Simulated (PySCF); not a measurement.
Field gradients at the hydrogen positions

Compound: C2H6FPSi2.
Structure used (GFN2-xTB), in Å, numbered top down from 1:
```xyz
12
C2H6FPSi2 angstrom
F     -2.9236    1.6107    0.8606
Si    -2.6615    0.0502    1.1601
C     -0.9742   -0.3424    0.5170
C      0.1299   -0.6175    0.1004
Si     1.8314   -0.8922   -0.5804
P      2.6808    0.9993   -1.4432
H     -2.7109   -0.0769    2.6084
H     -3.6839   -0.6623    0.4094
H      2.7019   -1.3251    0.5168
H      1.7426   -1.8848   -1.6553
H      2.3276    1.7990   -0.3710
H      1.5410    1.3414   -2.1488
```

Level: PBE0/pcSseg-1 (PySCF, non-relativistic); Q(2H) = 0.00286 b; rigid geometry, the same for H and D, with no vibrational averaging.

Problem. What are Vzz, η and χzz (234.96 MHz × Q × Vzz) at all hydrogens?

Solution. 
| atom | bonded to | bond length (Å) | Vzz (au) | η | χzz (kHz) |
| --- | --- | --- | --- | --- | --- |
| H7 | Si2 | 1.455 | 0.1627 | 0.01 | 109 |
| H8 | Si2 | 1.455 | 0.1627 | 0.01 | 109 |
| H9 | Si5 | 1.466 | 0.1589 | 0.01 | 107 |
| H10 | Si5 | 1.466 | 0.1589 | 0.01 | 107 |
| H11 | P6 | 1.383 | 0.2131 | 0.08 | 143 |
| H12 | P6 | 1.383 | 0.2131 | 0.08 | 143 |

Problem. Average by the element that carries the hydrogen.

Solution. on Si: 108 kHz over 4 positions, mean bond length 1.460 Å; on P: 143 kHz over 2 positions, mean bond length 1.383 Å.

Problem. A static deuteron (I = 1) shows a doublet split by (3/2)χ, (3/4)χ(1 + η) and (3/4)χ(1 − η) with the field along z, y and x of the gradient. What are these for H7?

Solution. With |χ| = 109.3 kHz and η = 0.011: 164, 83 and 81 kHz, to first order and without motion.

One conformer (not necessarily the lowest) at the GFN2-xTB geometry, without solvent, vibrations or thermal averaging. GFN2-xTB bond lengths can be off by several hundredths of an ångström, more for odd bonds, and the gradients follow them. With so small a basis the couplings can be 20 % off.

Cost: the PBE0/pcSseg-1 NMR shielding run behind this (12 atoms in its input) took 30 s of wall time on one thread of Arm Neoverse N1, with a peak memory of 0.71 GiB. The host was shared with other jobs.
